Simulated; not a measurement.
Consider the ligand exchange at a W–N bond: `[NH2][W]([NH2])(=[S])=[S]` + CH₃OH → `C[O][W]([NH2])(=[S])=[S]` + NH₃.

Calculated with an electronic-structure code (gas phase, PBE0-D4/def2-TZVP geometries, no zero-point term in ΔE). CCSD(T)/CBS is the MP2 limit (def2-TZVPP, def2-QZVPP) plus CCSD(T) − MP2 in def2-TZVPP, frozen cores. This one scheme is used for every species. Functionals use def2-TZVPP. B3LYP here is the variant with VWN-RPA as its local correlation; programs differ in this. HSE06 is defined as in plane-wave codes. def2 core potentials past Kr. For W outer-core shells are correlated without core-valence functions, which leaves a few kJ/mol of doubt a bond. One conformer a species, not always the lowest.

```tsv
level	ΔE (kJ/mol)	difference from CCSD(T)/CBS
LDA (SPW92)	-40.3	-1.0
PBE-D4	-43.3	-4.0
revPBE-D4	-43.2	-3.9
BLYP-D4	-48.0	-8.7
r2SCAN-D4	-46.3	-7.0
PBE0-D4	-39.6	-0.3
B3LYP-D4	-44.9	-5.6
r2SCAN0-D4	-41.7	-2.4
HSE06-D4	-39.6	-0.3
BHLYP-D4	-43.0	-3.7
CAM-B3LYP-D4	-44.4	-5.1
ωB97X-V	-42.8	-3.5
ωB97M-V	-40.7	-1.4
B2PLYP	-43.9	-4.6
PBE-QIDH	-39.4	-0.1
PBE	-41.4	-2.1
revPBE	-41.3	-2.0
BLYP	-44.9	-5.6
r2SCAN	-45.5	-6.2
PBE0	-37.7	1.6
B3LYP	-42.0	-2.7
HSE06	-37.7	1.6
CAM-B3LYP	-42.2	-2.9
LC-ωPBE	-39.3	0.0
RPA@PBE/def2-TZVPP	-41.2	-1.9
HF/def2-SVP	-38.0	1.3
MP2/def2-SVP	-44.7	-5.4
CCSD/def2-SVP	-41.0	-1.7
CCSD(T)/def2-SVP	-43.5	-4.2
HF/def2-TZVPP	-39.7	-0.4
MP2/def2-TZVPP	-42.3	-3.0
SCS-MP2/def2-TZVPP	-41.8	-2.5
CCSD/def2-TZVPP	-39.2	0.1
CCSD(T)/def2-TZVPP	-41.6	-2.3
HF/def2-QZVPP	-39.8	-0.5
MP2/def2-QZVPP	-41.1	-1.8
SCS-MP2/def2-QZVPP	-40.5	-1.2
HF/CBS(def2)	-39.8	-0.5
MP2/CBS(def2)	-40.0	-0.7
CCSD/CBS(def2)	-36.9	2.4
CCSD(T)/CBS	-39.3	0
```

Largest T1 diagnostic among the species: 0.022, so the coupled-cluster value is less sure than usual.

Leaving LDA and LC-ωPBE aside and taking each functional with its dispersion term where it has one, the values, not all of them listed here, spread over 10.3 kJ/mol, from B97M-V to PBE-QIDH. From PBE to PBE0 (25 % exact exchange), in def2-TZVPP and without D4, ΔE moves by +3.7 kJ/mol. At CCSD(T), def2-SVP lies −4.2 kJ/mol from the extrapolated value and def2-TZVPP −2.3 kJ/mol.

CCSD(T)/CBS has its own doubt, a few kJ/mol and more with outer-core shells, so smaller differences from it don't rank the levels.

Wall-clock times of runs on species here (4 to 11 atoms): BLYP-D4/def2-TZVPP single point (4 runs), 0.46 to 3.1 s each; BHLYP-D4/def2-TZVPP single point (4 runs), 0.97 to 4.6 s each; B3LYP-D4/def2-TZVPP single point (4 runs), 0.83 to 6.5 s each; wB97X-V/def2-TZVPP single point (4 runs), 1.9 to 10 s each; PBE0-D4/def2-TZVP relaxation (4 runs), 2.4 to 54 s each; CCSD(T)/def2-TZVPP single point (4 runs), 1.6 s to 10 min each. They ran on 2 to 8 threads of various AMD EPYC and Arm Neoverse processors (where recorded). Some hosts were shared with other jobs. The program was a development build.
